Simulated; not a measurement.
Sm2+, configuration [Xe] 4f5.5 6s0.5 (fractional occupations, a model configuration). All-electron calculation, Dirac Kohn-Sham, PBE, spin-unpolarised, spherical densities, point nucleus; open shells fill j = l - 1/2 first. Program: a radial shooting solver on a logarithmic mesh with Libxc functionals.

X-ray form factor f0, the Fourier transform of the density (f0(0) = 60):

sin(theta)/lambda (1/angstrom)  f0 (electrons)
0.05                                    59.188
0.1                                     57.012
0.15                                    54.010
0.2                                     50.657
0.25                                    47.272
0.3                                     44.054
0.4                                     38.458
0.5                                     33.945
0.6                                     30.208
0.8                                     24.331
1                                       20.245
1.25                                    17.004
1.5                                     14.783
2                                       11.066

Run time: the calculation behind this took 0.2 s (wall time) on one thread (processor not recorded).
